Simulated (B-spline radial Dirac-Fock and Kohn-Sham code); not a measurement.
# Auger decay of the 4d3/2 hole in Cf⁶⁺

System: californium as Cf⁶⁺ in the configuration [Rn] 5f6.

The computed values come from a radial finite-basis atomic code: a relativistic independent-particle model: LDA orbitals of the hole state, radiative multipoles to third order, Auger rates from the Coulomb interaction with a continuum orbital, Dirac-Fock energies. Kinetic energies are configuration averages from the vacuum level; the two-hole energies are estimated from single-hole states.

| transition | kinetic energy (eV) | width (meV) | share (%) |
| --- | --- | --- | --- |
| N4-N7O2 | 3.59 | 115 | 2.2 |
| N4-N6O3 | 74.35 | 883 | 16.7 |
| N4-N7O3 | 90.33 | 57.7 | 1.1 |
| N4-N6O4 | 196.7 | 889 | 16.8 |
| N4-N6O5 | 209.9 | 932 | 17.6 |
| N4-N7O4 | 212.3 | 937 | 17.7 |
| N4-N7O5 | 225.9 | 39.0 | 0.7 |
| N4-N6P1 | 294.1 | 188 | 3.6 |
| N4-O1O4 | 316.9 | 82.6 | 1.6 |
| N4-N6P2 | 323.8 | 153 | 2.9 |
| N4-N6O6 | 342.6 | 44.2 | 0.8 |
| N4-N6P3 | 342.9 | 162 | 3.0 |
| N4-N6O7 | 344.5 | 41.6 | 0.8 |
| N4-O2O4 | 399.0 | 60.9 | 1.1 |
| N4-O3O4 | 481.6 | 125 | 2.4 |
| N4-O4O4 | 602.7 | 83.7 | 1.6 |
| N4-O4O5 | 615.5 | 163 | 3.1 |
| N4-O4P3 | 745.8 | 24.2 | 0.5 |
| N4-O4O6 | 747.4 | 43.8 | 0.8 |
| N4-O4O7 | 748.6 | 61.2 | 1.2 |

Coster-Kronig rates are the weakest part of this model and often come out 1.5 to 2.5 times too large. The listed channels hold 96 % of the non-radiative rate. Summed by principal shells, of 5.30 eV in all: NNO 74.5 %, NOO 14.1 %, NNP 10.1 %, NOP 1.3 %.
